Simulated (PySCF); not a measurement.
# MoCp(NO)2Cl, C$_{5}$H$_{5}$ClMoN$_{2}$O$_{2}$: shieldings with and without spin–orbit coupling

Geometry:
```tsv
atom	x (Å)	y (Å)	z (Å)
Mo1	-0.061	-0.077	-0.921
C2	-1.289	0.013	1.111
C3	-0.245	0.988	1.131
C4	0.997	0.303	1.108
C5	0.727	-1.100	1.075
C6	-0.680	-1.266	1.079
H7	-2.359	0.214	1.116
H8	-0.380	2.069	1.165
H9	1.984	0.765	1.122
H10	1.467	-1.898	1.047
H11	-1.206	-2.215	0.998
N12	1.497	0.088	-1.824
O13	2.573	0.287	-2.210
N14	-0.772	1.344	-1.784
O15	-1.186	2.364	-2.149
Cl16	-1.103	-1.912	-1.998
```

Method: GIAO shieldings at PBE0/pcSseg-1 (x2c-TZVPall-2c with s functions decontracted on Mo), no solvent, Gaussian nuclear model, structure from PBE0-D3(BJ)/def2-SVP; PySCF integrals, density fitting.

Equivalent atoms are averaged.

Isotropic shieldings, scalar-relativistic X2C:
| atoms | σ (ppm) |
| --- | --- |
| Mo1 | 402 |
| O13/O15 | -525.7 |
| N12/N14 | -379.9 |
| C2/C3/C4/C5/C6 | 76.7 |
| H7/H8/H9/H10/H11 | 25.49 |

**Question.** What does spin–orbit coupling add to each value?

**Answer.** 
```json
{"atoms": "Mo1", "place against the nearest atom past Zn": "itself", "spin change": "+432", "σ, full (ppm)": "834"}
{"atoms": "O13/O15", "place against the nearest atom past Zn": "2 bonds away", "spin change": "+4.2", "σ, full (ppm)": "-521.5"}
{"atoms": "N12/N14", "place against the nearest atom past Zn": "bonded", "spin change": "+7.0", "σ, full (ppm)": "-372.9"}
{"atoms": "C2/C3/C4/C5/C6", "place against the nearest atom past Zn": "bonded", "spin change": "+0.7", "σ, full (ppm)": "77.4"}
{"atoms": "H7/H8/H9/H10/H11", "place against the nearest atom past Zn": "2 bonds away", "spin change": "-0.07", "σ, full (ppm)": "25.41"}
```

Spin change: spin–orbit X2C less spin-free X2C; at a heavy nucleus it also holds the spin-dependent field terms, which shield all compounds of the element alike (a few ppm at F already). Among H and C the largest spin change is at C2/C3/C4/C5/C6 (bonded): shielded by 0.7 ppm, so its chemical shift falls against a spin-free estimate.

**Question.** How much does spin–orbit coupling lower the total energy, and what happens to the HOMO–LUMO gap?

**Answer.** With screened-nuclear spin–orbit coupling the energy falls by 7.2 eV, nearly all of it in the cores of the heavy atoms; the gap stays at 3.35 eV.

Of two timed runs behind this (inputs of 16 atoms), the shorter needed 2.1 min of wall time and the longer 8.1 min, on one thread of Intel Xeon 6975P-C. The hosts were shared with other jobs.
